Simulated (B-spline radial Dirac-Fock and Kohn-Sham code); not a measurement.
# Magnetic form factor of the 4f shell of Cf⁵⁰⁺

System: Cf⁵⁰⁺, configuration 1s2 2s2 2p6 3s2 3p6 3d10 4s2 4p6 4d10 4f2.

Level of theory: relativistic Hartree-Fock (Dirac-Fock) wave functions, averaged over the configuration; an atomic code on a B-spline grid. ⟨j_K⟩ is the integral of the 4f radial density with the spherical Bessel function j_K(4πsr), s = sin θ/λ.

Hund's rules give S = 1, L = 5, J = 4 for 4f2, so g = 0.800, and the dipole approximation is F = ⟨j0⟩ + C₂⟨j2⟩ with C₂ = (2 − g)/g = 1.500.

```csv
s (Å⁻¹),⟨j0⟩,⟨j2⟩,⟨j4⟩,⟨j6⟩,F (dipole)
0,1.0000,0.0000,0.0000,0.0000,1.0000
0.05,0.9985,0.0006,0.0000,0.0000,0.9994
0.1,0.9939,0.0025,0.0000,0.0000,0.9975
0.15,0.9862,0.0055,0.0000,0.0000,0.9945
0.2,0.9756,0.0097,0.0000,0.0000,0.9902
0.25,0.9622,0.0150,0.0001,0.0000,0.9847
0.3,0.9460,0.0214,0.0002,0.0000,0.9780
0.35,0.9272,0.0287,0.0003,0.0000,0.9702
0.4,0.9059,0.0369,0.0005,0.0000,0.9612
0.45,0.8823,0.0459,0.0009,0.0000,0.9512
0.5,0.8567,0.0556,0.0013,0.0000,0.9400
0.6,0.7998,0.0765,0.0026,0.0001,0.9146
0.7,0.7372,0.0988,0.0045,0.0001,0.8854
0.8,0.6705,0.1215,0.0073,0.0003,0.8527
0.9,0.6015,0.1437,0.0110,0.0005,0.8170
1,0.5319,0.1645,0.0156,0.0009,0.7787
1.1,0.4633,0.1834,0.0212,0.0015,0.7384
1.2,0.3971,0.1996,0.0277,0.0023,0.6965
1.4,0.2758,0.2229,0.0429,0.0049,0.6101
1.6,0.1740,0.2329,0.0599,0.0090,0.5234
```

Radial moments of the shell: ⟨r²⟩ = 0.08356, ⟨r⁴⟩ = 0.01095, ⟨r⁶⟩ = 0.002076 in powers of bohr.

Values without a named source are computed, but for edge energies of neutral atoms, which are taken from tables.
